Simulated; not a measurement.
The gradient vanishes at this geometry of C2H6OSi2.

```xyz
11

C     -1.9578    -0.0622     0.1591
Si     2.7076    -0.9338    -0.2586
C      1.5313     0.8003    -0.1800
Si     0.5661    -0.6492    -0.6684
O     -1.0212    -0.9227    -0.4694
H     -2.8468    -0.0001    -0.4703
H     -1.5465     0.9405     0.3053
H     -2.2362    -0.4812     1.1286
H      1.4747    -1.4758     0.6652
H      1.5132     1.3153     0.7794
H      1.8155     1.4690    -0.9910
```
Charge 0, spin multiplicity 1.

A frequency calculation with PBE0/def2-TZVP, restricted follows. What does it show?

Minimum. Modes (cm⁻¹): 76, 104, 121, 194, 261, 398 (the lowest ones). Another start of this set ends 183.2 kJ/mol lower at this level (C1=C[SiH2][SiH2]O1; Cs).
